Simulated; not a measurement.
IrC6⁻. Total charge -1; singlet. Geometry r2SCAN-D4/def2-SVPD; atoms count from 1.

```xyz
7

Ir    0.270    1.595   -0.881
C    -2.830   -0.553    1.039
C     1.774    0.481   -0.721
C    -1.681   -0.257    0.584
C     0.822   -0.519    0.043
C     2.112   -0.857   -0.136
C    -0.467    0.110    0.072
```

In the def2 sets Ir takes a core potential; there is no spin–orbit coupling. The restricted singlet is unstable towards broken spin symmetry in Hartree–Fock (as tested in another run); at PBE0-D4/def2-TZVPD this wasn't settled. Another isomer (singlet) lies 1.71 eV lower at PBE0-D4/def2-TZVPD; other spin states weren't run for this one.

Question: Estimate the Mulliken populations from the PBE0/def2-TZVPD orbitals of the program.

Answer: 
| atom | charge (e) | d electrons |
| --- | --- | --- |
| Ir1 | -0.08 | 7.77 |
| C2 | -0.47 | – |
| C3 | -0.08 | – |
| C4 | -0.12 | – |
| C5 | 1.01 | – |
| C6 | -0.58 | – |
| C7 | -0.68 | – |
Mulliken values depend strongly on the basis. With diffuse functions, as here, like atoms can get unlike values, and bond orders can come out too low or too high.

Question: And the Mayer bond orders between heavy atoms (over 0.3)?

Answer: Ir1–C3 1.17 (1.88 Å); Ir1–C4 0.40 (3.06 Å); Ir1–C7 1.59 (1.91 Å); C2–C4 0.49 (1.27 Å); C3–C5 0.84 (1.58 Å); C3–C6 0.66 (1.50 Å); C4–C7 1.98 (1.37 Å); C5–C6 0.68 (1.35 Å); C5–C7 0.36 (1.43 Å).
